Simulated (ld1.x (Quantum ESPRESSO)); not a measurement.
## lanthanum: ultrasoft pseudisation with Wu–Cohen, scalar-relativistic reference atom.

Input for ld1.x (Quantum ESPRESSO) 7.5:

```
&input
   title='La', zed=57., rel=1, dft='WC', iswitch=3,
   config='[Xe] 4f0 5d1 6s1.75 6p0.25',
   nld=4, rlderiv=3.95, eminld=-5.0, emaxld=5.0, deld=0.02
 /
 &inputp
   pseudotype=3, tm=.true., lloc=-1, rcloc=1.30,
   nlcc=.true., rcore=1.05,
   which_augfun='PSQ', rmatch_augfun_nc=.true.,
   file_pseudopw='La.UPF', file_wfcaegen='ae.wfc', file_wfcncgen='nc.wfc', file_beta='beta', file_chi='chi', file_wfcusgen='us.wfc'
 /
8
5S  1  0   2.00   0.00  2.20  2.55  0.0
6S  2  0   1.75   0.00  2.20  2.55  0.0
5P  2  1   6.00   0.00  2.55  3.05  0.0
6P  3  1   0.25   0.00  2.55  3.05  0.0
5D  3  2   1.00   0.00  2.85  3.65  0.0
5D  3  2   0.00   3.15  2.85  3.65  0.0
4F  4  3   0.00   0.00  0.90  1.10  0.0
4F  4  3   0.00   0.30  0.90  1.10  0.0
 &test
   configts(1)='4f0 5s2 5p6 5d1 6s1.75 6p0.25'
 /
```

Command:

```bash
ld1.x < La.in > La.out
```

Output (shortened: banner, matrices, multipoles, cross overlaps and the repeated all-electron block are left out):

```
Program LD1 v.7.5
     --------------------------- All-electron run ----------------------------

     La
     scalar relativistic calculation

     atomic number is 57.00
     dft =WC   lsd =0 sic =0 latt =0  beta=0.20 tr2=1.0E-14
     Exchange-correlation= WC
                           (   1   4  11   4   0   0   0)
     mesh =1253 r(mesh) = 100.17801 a.u. xmin = -7.00 dx = 0.01250
     1 Ry =  13.60569312 eV, c = 137.03599908

     n l     nl                  e(Ry)          e(Ha)          e(eV)
     1 0     1S 1( 2.00)     -2847.9546     -1423.9773    -38748.3966
     2 0     2S 1( 2.00)      -453.3782      -226.6891     -6168.5240
     2 1     2P 1( 6.00)      -406.4057      -203.2028     -5529.4310
     3 0     3S 1( 2.00)       -96.9766       -48.4883     -1319.4342
     3 1     3P 1( 6.00)       -81.9763       -40.9882     -1115.3447
     4 0     4S 1( 2.00)       -19.5895        -9.7947      -266.5281
     4 1     4P 1( 6.00)       -14.7105        -7.3552      -200.1462
     3 2     3D 1(10.00)       -60.4032       -30.2016      -821.8273
     5 0     5S 1( 2.00)        -2.8831        -1.4416       -39.2268
     5 1     5P 1( 6.00)        -1.6660        -0.8330       -22.6674
     4 2     4D 1(10.00)        -7.6500        -3.8250      -104.0839
     4 3     4F 1( 0.00)        -0.3428        -0.1714        -4.6634
     5 2     5D 1( 1.00)        -0.2442        -0.1221        -3.3229
     6 0     6S 1( 1.75)        -0.2847        -0.1424        -3.8738
     6 1     6P 1( 0.25)        -0.1077        -0.0539        -1.4657

     final scf error:  4.9E-15 reached in  26 iterations

     Etot =  -16984.823123 Ry,   -8492.411561 Ha, -231090.291158 eV

     Ekin =   17966.419703 Ry,    8983.209852 Ha,  244445.593000 eV
     Encl =  -41105.744034 Ry,  -20552.872017 Ha, -559272.138922 eV
     Eh   =    6558.942674 Ry,    3279.471337 Ha,   89238.961235 eV
     Exc  =    -404.441466 Ry,    -202.220733 Ha,   -5502.706471 eV

     normalization and overlap integrals

     s(1S/1S) =  1.000000  <r> =   0.0251  <r2> =    0.0009  r(max) =   0.0161
     s(2S/2S) =  1.000000  <r> =   0.1075  <r2> =    0.0136  r(max) =   0.0914
     s(2P/2P) =  1.000000  <r> =   0.0942  <r2> =    0.0108  r(max) =   0.0729
     s(3S/3S) =  1.000000  <r> =   0.2853  <r2> =    0.0930  r(max) =   0.2610
     s(3P/3P) =  1.000000  <r> =   0.2833  <r2> =    0.0930  r(max) =   0.2546
     s(4S/4S) =  1.000000  <r> =   0.6543  <r2> =    0.4829  r(max) =   0.6108
     s(4P/4P) =  1.000000  <r> =   0.6932  <r2> =    0.5462  r(max) =   0.6341
     s(3D/3D) =  1.000000  <r> =   0.2600  <r2> =    0.0797  r(max) =   0.2111
     s(5S/5S) =  1.000000  <r> =   1.5554  <r2> =    2.7174  r(max) =   1.4112
     s(5P/5P) =  1.000000  <r> =   1.8029  <r2> =    3.6833  r(max) =   1.5792
     s(4D/4D) =  1.000000  <r> =   0.7678  <r2> =    0.6836  r(max) =   0.6750
     s(4F/4F) =  1.000000  <r> =   1.1781  <r2> =    1.8639  r(max) =   0.7460
     s(5D/5D) =  1.000000  <r> =   2.9769  <r2> =   10.6515  r(max) =   2.2132
     s(6S/6S) =  1.000000  <r> =   4.3677  <r2> =   21.5414  r(max) =   3.7884
     s(6P/6P) =  1.000000  <r> =   5.8639  <r2> =   39.4377  r(max) =   4.9256

     ------------------------ End of All-electron run ------------------------

     --------------------- Generating US pseudopotential ---------------------

      Generating local potential from pseudized AE potential:
      Matching radius rcloc =   1.3000

      Local pseudo, rcloc= 1.293 Estimated cut-off energy=    14.67 Ry

      Computing core charge for nlcc:

       r > 1.06 : true rho core
       r < 1.06 : rho core = a sin(br)/r    a=  20.77  b=   2.53

      Integrated core pseudo-charge :  11.27
      Wfc-us  5S rcutus= 2.539  Estimated cut-off energy=     8.64 Ry
      Wfc-us  6S rcutus= 2.539  Estimated cut-off energy=    17.43 Ry
      Wfc-us  5P rcutus= 3.025  Estimated cut-off energy=     9.48 Ry
      Wfc-us  6P rcutus= 3.025  Estimated cut-off energy=    17.66 Ry
      Wfc-us  5D rcutus= 3.695  Estimated cut-off energy=     8.52 Ry
      Wfc-us  5D rcutus= 3.695  Estimated cut-off energy=    11.32 Ry
      Wfc-us  4F rcutus= 1.113  Estimated cut-off energy=   125.37 Ry
      Wfc-us  4F rcutus= 1.113  Estimated cut-off energy=   128.06 Ry

     Q pseudized with Bessel functions
     Expected ecutrho=     715.4246 due to l1=  3   l2=  3

     ------------------- End of pseudopotential generation -------------------

     Computing logarithmic derivative in   3.95792
     Computing logarithmic derivative in   3.95792
     Computing the partial wave expansion
     R is outside the sphere for l=    0 j= 0.00
     R is outside the sphere for l=    0 j= 0.00
     R is outside the sphere for l=    1 j= 0.00
     R is outside the sphere for l=    1 j= 0.00
     R is outside the sphere for l=    2 j= 0.00
     R is outside the sphere for l=    2 j= 0.00
     R is outside the sphere for l=    3 j= 0.00
     R is outside the sphere for l=    3 j= 0.00

     ---------------------- Testing the pseudopotential ----------------------

     La
     scalar relativistic calculation

     atomic number is 57.00   valence charge is 11.00
     dft =WC   lsd =0 sic =0 latt =0  beta=0.20 tr2=1.0E-14
     mesh =1253 r(mesh) = 100.17801 xmin = -7.00 dx = 0.01250

     n l     nl             e AE (Ry)        e PS (Ry)    De AE-PS (Ry)
     4 3     4F   1( 0.00)       -0.34275       -0.34268       -0.00008
     1 0     5S   1( 2.00)       -2.88312       -2.88310       -0.00002
     2 1     5P   1( 6.00)       -1.66602       -1.66601       -0.00001
     3 2     5D   1( 1.00)       -0.24423       -0.24423        0.00001
     2 0     6S   1( 1.75)       -0.28472       -0.28472       -0.00000
     3 1     6P   1( 0.25)       -0.10773       -0.10774        0.00001

     eps = 7.2E-15  iter =  6

     Etot =  -16984.823123 Ry,   -8492.411561 Ha, -231090.291158 eV
     Etotps =   -85.263989 Ry,     -42.631995 Ha,   -1160.075676 eV

     Ekin =      14.743300 Ry,       7.371650 Ha,     200.592821 eV
     Encl =    -136.598514 Ry,     -68.299257 Ha,   -1858.517459 eV
     Ehrt =      49.148335 Ry,      24.574167 Ha,     668.697159 eV
     Ecxc =     -31.828596 Ry,     -15.914298 Ha,    -433.050108 eV
     (Ecc =     -21.482120 Ry,     -10.741060 Ha,    -292.279128 eV)
     Epseu=      19.271485 Ry,       9.635742 Ha,     262.201911 eV

     ---------------------- End of pseudopotential test ----------------------
```

Note: ghost state, extra bound levels that the all-electron valence spectrum of the same l lacks: s at -86.2 eV (p not tested). A true bound ghost makes a file unfit for plane-wave use. Its overlap operator is not positive definite in a basis up to 400 Ry (lowest eigenvalue p -0.50), so the file is unfit for use: the generalised eigenproblem breaks down once the basis is large enough, and its test numbers describe a broken file.

Generation and configuration tests took about 1.7 s on one core of a shared server CPU.

Transferability test of the new file with ld1.x, input:

```
&input
   title='La', zed=57., rel=1, dft='WC', iswitch=2,
   config='[Xe] 4f0 5d1 6s1.75 6p0.25'
 /
 &test
   file_pseudo='La.UPF', nconf=8,
   configts(1)='4f0 5s2 5p6 5d1 6s1.75 6p0.25',
   configts(2)='4f0 5s2 5p6 5d1 6s2 6p0',
   configts(3)='4f0 5s2 5p6 5d1 6s1 6p0',
   configts(4)='4f0 5s2 5p6 5d1 6s0 6p0',
   configts(5)='4f0 5s2 5p6 5d2 6s0 6p0',
   configts(6)='4f0 5s2 5p6 5d0 6s0 6p0',
   configts(7)='4f0 5s2 5p5 5d1 6s2 6p0',
   configts(8)='4f0 5s2 5p6 5d0 6s2 6p0'
 /
```

```bash
ld1.x < La.test.in > La.test.out
```

Pseudopotential blocks of its output, shortened (energy terms left out):

```
     ---------------------- Testing the pseudopotential ----------------------

     n l     nl             e AE (Ry)        e PS (Ry)    De AE-PS (Ry)
     4 3     4F   1( 0.00)       -0.34275       -0.34268       -0.00008
     1 0     5S   1( 2.00)       -2.88312       -2.88310       -0.00002
     2 1     5P   1( 6.00)       -1.66602       -1.66601       -0.00001
     3 2     5D   1( 1.00)       -0.24423       -0.24423        0.00001
     2 0     6S   1( 1.75)       -0.28472       -0.28472       -0.00000
     3 1     6P   1( 0.25)       -0.10773       -0.10774        0.00001

     eps = 7.1E-15  iter =  6

     Etot =  -16984.823123 Ry,   -8492.411561 Ha, -231090.291158 eV
     Etotps =   -85.263990 Ry,     -42.631995 Ha,   -1160.075676 eV

     ---------------------- End of pseudopotential test ----------------------

          ---------------------- Testing the pseudopotential ----------------------

     n l     nl             e AE (Ry)        e PS (Ry)    De AE-PS (Ry)
     4 3     4F   1( 0.00)       -0.32173       -0.30786       -0.01387  !
     1 0     5S   1( 2.00)       -2.86194       -2.85694       -0.00499
     2 1     5P   1( 6.00)       -1.64519       -1.64273       -0.00246
     3 2     5D   1( 1.00)       -0.22764       -0.22846        0.00082
     2 0     6S   1( 2.00)       -0.27284       -0.27238       -0.00045
     3 1     6P   1( 0.00)       -0.09740       -0.09893        0.00153

     eps = 9.9E-15  iter = 11

     Etot =  -16984.867165 Ry,   -8492.433582 Ha, -231090.890377 eV
     Etotps =   -85.307757 Ry,     -42.653879 Ha,   -1160.671165 eV
     dEtot_ae =      -0.044042 Ry
     dEtot_ps =      -0.043768 Ry,   Delta E=      -0.000274 Ry

     ---------------------- End of pseudopotential test ----------------------

          ---------------------- Testing the pseudopotential ----------------------

     n l     nl             e AE (Ry)        e PS (Ry)    De AE-PS (Ry)
     4 3     4F   1( 0.00)       -0.75134       -0.75426        0.00292
     1 0     5S   1( 2.00)       -3.29154       -3.29277        0.00122
     2 1     5P   1( 6.00)       -2.07350       -2.07407        0.00057
     3 2     5D   1( 1.00)       -0.62623       -0.62603       -0.00019
     2 0     6S   1( 1.00)       -0.61318       -0.61344        0.00026
     3 1     6P   1( 0.00)       -0.39227       -0.37241       -0.01986  !

     eps = 1.9E-15  iter = 10

     Etot =  -16984.426402 Ry,   -8492.213201 Ha, -231084.893501 eV
     Etotps =   -84.867199 Ry,     -42.433599 Ha,   -1154.677064 eV
     dEtot_ae =       0.396720 Ry
     dEtot_ps =       0.396791 Ry,   Delta E=      -0.000070 Ry

     ---------------------- End of pseudopotential test ----------------------
```

The test run then stopped with an error in chargeps: “negative rho”.
